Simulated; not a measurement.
Results of a calculation; reference values are marked as such.
Species: Md2+. Configuration: [Rn] 5f13 (the NIST ground configuration).

Code: a radial shooting solver on a logarithmic mesh with Libxc functionals. Model: Dirac Kohn-Sham, PBE, spin-unpolarised, spherical densities, point nucleus; open shells fill j = l - 1/2 first.

Energy parts (eV):
| part | energy |
|---|---|
| total | -975728.17 |
| kinetic | 1275814.32 |
| electron-nucleus | -2593382.73 |
| Hartree | 357418.86 |
| exchange-correlation | -15578.61 |

Orbitals (lengths in bohr, moments of r in powers of bohr; r(max) is where P^2 peaks):
orbital  occ.  eigenvalue (eV)       <r^4>    r(max)      <r^2>
1s1/2       2        -146256.8   1.161e-07  0.006739  0.0001977
2s1/2       2        -28344.04  0.00001496   0.04172   0.002867
2p1/2       2        -27390.38   8.313e-06   0.02889   0.001932
2p3/2       4        -21220.18  0.00001881   0.03909   0.003089
3s1/2       2        -7367.627   0.0005327    0.1186    0.01867
3p1/2       2        -6938.238   0.0004446    0.1092    0.01662
3p3/2       4        -5481.717   0.0008033    0.1292    0.02264
3d3/2       4        -4836.045   0.0004958   0.09856    0.01678
3d5/2       6        -4559.101   0.0005825    0.1037    0.01835
4s1/2       2        -1983.273     0.01034    0.2629    0.08501
4p1/2       2        -1785.425     0.01030    0.2582    0.08390
4p3/2       4        -1388.250     0.01736    0.2959     0.1094
4d3/2       4        -1084.661     0.01726    0.2824     0.1062
4d5/2       6        -1014.742     0.01977    0.2927     0.1139
4f5/2       6        -614.6725     0.01816    0.2438     0.1025
4f7/2       8        -595.1352     0.01936    0.2482     0.1060
5s1/2       2        -467.3757      0.1670    0.5337     0.3459
5p1/2       2        -385.6569      0.1927    0.5445     0.3684
5p3/2       4        -281.9994      0.3301    0.6192     0.4815
5d3/2       4        -164.6540      0.5052    0.6539     0.5799
5d5/2       6        -149.4315      0.5916    0.6772     0.6265
5f5/2       6         -21.2444       4.315    0.7974      1.388
5f7/2       7         -19.0974       5.308    0.8149      1.512
6s1/2       2         -76.5552       4.153     1.119      1.693
6p1/2       2         -52.3788       6.778     1.213      2.122
6p3/2       4         -36.7229       14.64     1.438      3.093

The highest occupied level is 5f7/2 at -19.097 eV. The density falls to 0.001 e/bohr^3 at r = 3.49 bohr.

The run behind this took 0.21 s of wall time on one thread (processor not recorded).
